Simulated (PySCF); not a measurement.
C3H2F2O2, SMILES O1C(OC1(F)F)=C. Geometry: PBE-D3(BJ)/def2-SVP. The structure was generated by enumeration, and PubChem lists no compound with its InChIKey, so it may never have been made.

Task: Give the equilibrium geometry at PBE-D3(BJ)/def2-SVP (PySCF confirms it by a frequency run) as a Z-matrix, and its point group. (The exact figures need the calculation; the answer reports its results.)

Result: point group C2v.
```
C
C 1 1.3297
O 1 1.3914 2 132.54
O 1 1.3914 2 132.54 3 180.00
H 2 1.0962 1 119.59 3 0.00
H 2 1.0962 5 120.82 1 180.00
C 3 1.4084 1 85.84 2 180.00
F 7 1.3329 3 113.74 1 -117.83
F 7 1.3329 8 108.10 3 127.33
```
